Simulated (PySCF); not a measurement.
Correlation energy of At⁺ (astatine, charge +1)

[Xe] 4f14 5d10 6s2 6p4, high-spin 3P determinant. Computed with PySCF 2.14 in aug-cc-pVDZ-PP with ECP60MDF (5s4p3d, 32 functions), with scalar relativity through the core potential. Frozen: 5s2 5p6 5d10; 6 electrons correlated.

MP2 pair energies summed by pair of shells (mhartree):

| pair | energy | share (%) |
| --- | --- | --- |
| 6p-6p | -25.69 | 50.1 |
| 6s-6p | -22.03 | 42.9 |
| 6s-6s | -3.60 | 7.0 |

Total MP2 correlation energy: -51.33 mhartree.

Same-spin part -13.22 and opposite-spin part -38.11 mhartree; SCS-MP2 scales them by 1/3 and 6/5 to -50.14 mhartree.

```json
{"level": "CCSD", "correlation energy (mhartree)": "-62.15"}
{"level": "(T)", "correlation energy (mhartree)": "-0.67"}
{"level": "CCSD(T)", "correlation energy (mhartree)": "-62.82"}
```

Diagnostics: T1 = 0.0066, D1 = 0.0158, largest double amplitude 0.036.

Spin-orbit coupling is strong in this species (close to jj coupling), so the high-spin LS determinant is a model state, not a physical level.

Cost of the coupled-cluster step: 0.21 s of wall time on 1 thread of Neoverse-V1 (shared host), for 6 correlated electrons.

Iterations:

```
CC2 = 0
CCSD nocc = (np.int64(4), np.int64(2)), nmo = (23, 23)
frozen orbitals [[0, 1, 2, 3, 4, 5, 6, 7, 8], [0, 1, 2, 3, 4, 5, 6, 7, 8]]
max_cycle = 100
direct = 0
conv_tol = 1e-08
conv_tol_normt = 1e-06
diis_space = 8
diis_start_cycle = 0
Init t2, MP2 energy = -0.051328690878919
Init E_corr(UCCSD) = -0.051328690882394
cycle = 1  E_corr(UCCSD) = -0.059732860353014  dE = -0.00840416947  norm(t1,t2) = 0.0329982
cycle = 2  E_corr(UCCSD) = -0.0614826146795768  dE = -0.00174975433  norm(t1,t2) = 0.00972737
cycle = 3  E_corr(UCCSD) = -0.06216595953  dE = -0.00068334485  norm(t1,t2) = 0.00350948
cycle = 4  E_corr(UCCSD) = -0.0621495335043801  dE = 1.64260256e-05  norm(t1,t2) = 0.000494549
cycle = 5  E_corr(UCCSD) = -0.0621521459452756  dE = -2.6124409e-06  norm(t1,t2) = 0.000136949
cycle = 6  E_corr(UCCSD) = -0.0621517208335476  dE = 4.25111728e-07  norm(t1,t2) = 2.94209e-05
cycle = 7  E_corr(UCCSD) = -0.0621517391145029  dE = -1.82809553e-08  norm(t1,t2) = 5.01742e-06
cycle = 8  E_corr(UCCSD) = -0.0621517584250495  dE = -1.93105466e-08  norm(t1,t2) = 1.14239e-06
cycle = 9  E_corr(UCCSD) = -0.0621517516332379  dE = 6.79181163e-09  norm(t1,t2) = 1.442e-07
UCCSD converged
E(UCCSD) = -261.0847135465343  E_corr = -0.06215175163323788
UCCSD(T) correction = -0.000672756697633554
```

Spin-orbit coupling is strong in this species, so the high-spin LS determinant is a model state.
